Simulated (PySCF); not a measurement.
A calculated (PW91, PySCF 2.14, cc-pVDZ-X2C, scalar relativity by spin-free X2C-1e) atom or ion has these occupied shells.

```
shell  electrons  orbital energy (eV)  rms radius, mean of both spins (bohr)
 1s β          1            -115370.0                                 0.0153
 1s α          1            -115370.0                                 0.0153
 2s α          1             -21564.0                                 0.0619
 2s β          1             -21564.0                                 0.0619
 2p α          3             -18078.9                                 0.0583
 2p β          3             -18078.8                                 0.0583
 3s α          1              -5445.3                                  0.158
 3s β          1              -5445.0                                  0.158
 3p α          3              -4471.9                                  0.163
 3p β          3              -4471.7                                  0.163
 3d α          5              -3560.1                                  0.149
 3d β          5              -3559.8                                  0.149
 4s α          1              -1386.1                                  0.340
 4s β          1              -1385.9                                  0.340
 4p α          3              -1065.5                                  0.366
 4p β          3              -1065.4                                  0.366
 4d α          5              -723.51                                  0.384
 4d β          5              -723.33                                  0.384
 4f α          7              -369.99                                  0.384
 4f β          7              -369.73                                  0.384
 5s α          1              -306.54                                  0.707
 5s β          1              -305.64                                  0.707
 5p α          3              -206.82                                  0.793
 5p β          3              -205.66                                  0.793
 5d α          5              -97.052                                  0.942
 5d β          5              -95.592                                  0.942
 6s α          1              -45.970                                   1.56
 6s β          1              -44.066                                   1.56
 6p α          3              -22.134                                   1.94
 6p β          3              -20.165                                   1.94
 5f α          3               -2.347                                   1.73
 6d α          3               -1.879                                   3.68
```

Problem. Name the element and its charge.

Solution. U (uranium, neutral), in [Rn] 5f3 6d3, one real determinant (an excited configuration).
